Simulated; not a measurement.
A nudged elastic band was laid between two geometries of C4H11Al + H2 (18 atoms, charge 0, multiplicity 1).

Computed with an electronic-structure code, RKS PBE0-D4/6-31G*.

| Quantity | Value |
| --- | --- |
| movable images | 5 |
| climbing image | yes |
| spring | 5.0 eV/Å² |
| optimiser | quadratic models (default) |
| start path | through a guess of the saddle point |
| force threshold | 0.05 eV/Å |
| iteration limit | 60 |
| end points | relaxed |

Image 0:

```xyz
18
Properties=species:S:1:pos:R:3
Al -0.130 0.052 0.256
C -0.162 0.312 2.217
H -1.193 0.288 2.598
H 0.345 -0.543 2.693
C 0.529 1.609 2.666
H 0.560 1.708 3.760
H 1.566 1.661 2.309
H 0.014 2.500 2.283
C 1.594 0.201 -0.685
H 1.659 -0.474 -1.548
H 1.734 1.218 -1.079
H 2.453 -0.003 -0.034
C -1.799 -0.191 -0.764
H -2.554 -0.761 -0.208
H -2.253 0.785 -0.986
H -1.643 -0.689 -1.729
H -0.284 -2.625 0.253
H 0.404 -2.601 0.542
```

Image 6:

```xyz
18
Properties=species:S:1:pos:R:3
Al 0.059 -0.991 -0.349
C -0.019 -0.031 2.434
H -0.074 -0.441 3.449
H 0.884 -0.467 1.982
C 0.040 1.489 2.428
H 0.919 1.852 2.970
H 0.093 1.883 1.407
H -0.847 1.920 2.903
C 1.791 -0.128 -0.708
H 2.090 -0.303 -1.752
H 1.761 0.960 -0.570
H 2.599 -0.526 -0.082
C -1.632 -0.097 -0.812
H -2.496 -0.531 -0.294
H -1.614 0.978 -0.596
H -1.830 -0.194 -1.889
H 0.034 -2.527 0.110
H -0.915 -0.398 1.912
```

Question: What changes between the two ends?

Answer: Bonds broken: Al1–C2, H17–H18. Bonds formed: Al1–H17, C2–H18. C4H11Al + H2 becomes C2H6 + C2H7Al.

Question: What energy profile does the band end with?

Answer: The forces met the threshold. The highest image is number 3 of 0 to 6, 1.05 eV above the first end and 1.62 eV above the last; the last end lies 0.57 eV below the first. Neighbouring images differ by up to 1.5 eV, so the band resolves the path poorly. A vibrational analysis at the climbing image gives one clearly imaginary mode, 1281i cm⁻¹: a first-order saddle point. The orbitals stay closed-shell, which can raise the energy where a bond breaks towards radicals; this wasn't checked here.

| image | path coordinate (Å) | energy (eV) | Al1–C2 (Å) | H17–H18 (Å) | Al1–H17 (Å) |
| --- | --- | --- | --- | --- | --- |
| 0 | 0.00 | 0.00 | 1.98 | 0.75 | 2.68 |
| 1 | 1.89 | 0.01 | 1.98 | 0.75 | 2.65 |
| 2 | 3.78 | 0.01 | 1.98 | 0.75 | 2.60 |
| 3 | 5.68 | 1.05 | 2.16 | 1.05 | 1.77 |
| 4 | 6.82 | -0.45 | 2.84 | 2.12 | 1.61 |
| 5 | 7.97 | -0.56 | 3.02 | 2.67 | 1.60 |
| 6 | 9.11 | -0.57 | 2.95 | 2.95 | 1.60 |

Question: What is the geometry of the highest image?

Answer: 
```xyz
18
Properties=species:S:1:pos:R:3
Al 0.055 -0.401 0.055
C 0.287 -0.088 2.183
H -0.167 -0.641 3.018
H 1.372 -0.158 2.334
C -0.183 1.371 2.275
H 0.051 1.805 3.256
H 0.298 2.010 1.523
H -1.265 1.457 2.128
C 1.832 -0.291 -0.764
H 1.818 -0.584 -1.820
H 2.230 0.731 -0.720
H 2.549 -0.942 -0.251
C -1.665 0.284 -0.590
H -2.485 -0.004 0.078
H -1.667 1.379 -0.655
H -1.909 -0.097 -1.588
H -0.230 -2.042 0.656
H -0.078 -1.344 1.425
```

The band took 26 iterations and about 12 core-minutes.

The run took 6.2 min on 2 threads of Arm Neoverse V2, on a shared host, peak memory 0.27 GiB.
